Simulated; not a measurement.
The gradient vanishes at this geometry of Ga2F4.

```xyz
6

Ga    -0.2630    -0.3424    -1.1573
Ga    -0.2630    -0.3424     1.1573
F     -0.0918    -0.1195    -2.8833
F     -0.0918    -0.1195     2.8833
F      1.3954    -0.3373     0.0000
F     -0.6861     1.2612     0.0000
```
Charge 0, spin multiplicity 1.

Question: A frequency calculation with PBE-D3(BJ)/def2-TZVP, restricted follows. What does it show?

Answer: First-order saddle, 95i cm⁻¹. Modes (cm⁻¹): 95i, 97, 98, 102, 154, 192, 222, 247, 449, 473, 670, 700. The imaginary mode moves all six atoms by similar amounts, the bridging F5 and F6 along the Ga–Ga direction. Stepping along it and relaxing lowers the energy by 12.2 kcal/mol: the atoms rearrange to a network that is three-dimensional, 5 bonds (4 F with 1 neighbour, 1 Ga with 2 neighbours, 1 Ga with 4 neighbours), and the point group is then C3v (minimum). The finite-difference Hessian keeps the D3 coordination weights fixed. Another start of this set ends 2.95 kcal/mol lower than the final point ([F][Ga]([F])[Ga]([F])[F]; D2d).
